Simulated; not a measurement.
Results of a calculation; reference values are marked as such.
Q: All-electron atom: the einsteinium ion Es80+ in [Ar] 3d1. Level of theory: non-relativistic Kohn-Sham, LDA (Slater exchange, Perdew-Wang correlation), spin-unpolarised, spherical densities, point nucleus; relativity is left out, which matters for an element this heavy (a radial shooting solver on a logarithmic mesh with Libxc functionals). Some entries of the table are withheld. Estimate them.

orbital,occ.,eigenvalue (eV),<r> (bohr)
1s,2,-123898.2,0.01527
2s,2,(1),0.06318
2p,6,(2),0.05321
3s,2,-11183.90,0.1484
3p,6,-10962.62,(3)
3d,1,(4),0.1193

A: 
(1) 2s eigenvalue (eV): -27331.40
(2) 2p eigenvalue (eV): -26787.95
(3) 3p <r> (bohr): 0.1395
(4) 3d eigenvalue (eV): -10608.54

Cost: the run behind this needed 0.05 s on one thread (processor not recorded).
